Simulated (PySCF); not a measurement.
Isomers of C2H10BN. The calculation used PySCF 2.14.0, density-fitted response routines, TDDFT PBE0/def2-SVPD, vertical, gas phase, core orbitals frozen in the response. Geometries: PBE0-D3(BJ)/def2-SVP; one conformer of each isolated species. Triplets are in the Tamm–Dancoff approximation.

Question: Rank by computed lowest singlet excitation energy, lowest first.
A. `[BH3-][NH2+]CC`
B. `[NH2+]([BH2-]C)C`
C. `C[BH-](C)[NH3+]`
D. `[BH3-][NH+](C)C`

Answer: C (6.01 eV), B (6.22 eV), A (6.53 eV), D (6.70 eV).

```json
{"SMILES": "C[BH-](C)[NH3+]", "S1 (eV)": "6.01", "gap (eV)": "7.10", "LUMO (eV)": "-0.20", "HOMO (eV)": "-7.30", "α (au)": "56.1", "T1 (eV)": "5.89", "S1 mainly": "H→L (100%)"}
{"SMILES": "C[BH2-][NH2+]C", "S1 (eV)": "6.22", "gap (eV)": "7.34", "LUMO (eV)": "0.03", "HOMO (eV)": "-7.31", "α (au)": "55.4", "T1 (eV)": "6.12", "S1 mainly": "H→L (98%)"}
{"SMILES": "[BH3-][NH2+]CC", "S1 (eV)": "6.53", "gap (eV)": "7.62", "LUMO (eV)": "-0.01", "HOMO (eV)": "-7.63", "α (au)": "55.5", "T1 (eV)": "6.42", "S1 mainly": "H→L (79%)"}
{"SMILES": "[BH3-][NH+](C)C", "S1 (eV)": "6.70", "gap (eV)": "7.81", "LUMO (eV)": "0.15", "HOMO (eV)": "-7.66", "α (au)": "54.6", "T1 (eV)": "6.59", "S1 mainly": "H→L (97%)"}
```

H and L stand for HOMO and LUMO.

- `C[BH-](C)[NH3+]`: Löwdin shares by element: HOMO boron 32%, hydrogen 27% or more, carbon 25% (atoms not listed hold the other 16%); LUMO hydrogen 46% or more, boron 23% (atoms not listed hold the other 31%).
- `C[BH2-][NH2+]C`: Löwdin shares by element: HOMO hydrogen 40% or more, boron 36%, carbon 10% or more; LUMO hydrogen 31% or more, carbon 18% or more, boron 15% (atoms not listed hold the other 36%).
- `[BH3-][NH2+]CC`: Löwdin shares by element: HOMO (one of a set within 0.03 eV) hydrogen 45% or more, boron 42%, nitrogen 6%; LUMO hydrogen 25% or more, carbon 17% or more, boron 13% (atoms not listed hold the other 45%).
- `[BH3-][NH+](C)C`: Löwdin shares by element: HOMO hydrogen 44% or more, boron 41%, nitrogen 4%; LUMO carbon 29%, hydrogen 17% or more, boron 13% (atoms not listed hold the other 41%).

Run times: 4 timed runs behind this (TDDFT PBE0/def2-SVPD; inputs of 14 atoms) took 28 to 43 s of wall time each, on one thread (processor not recorded).
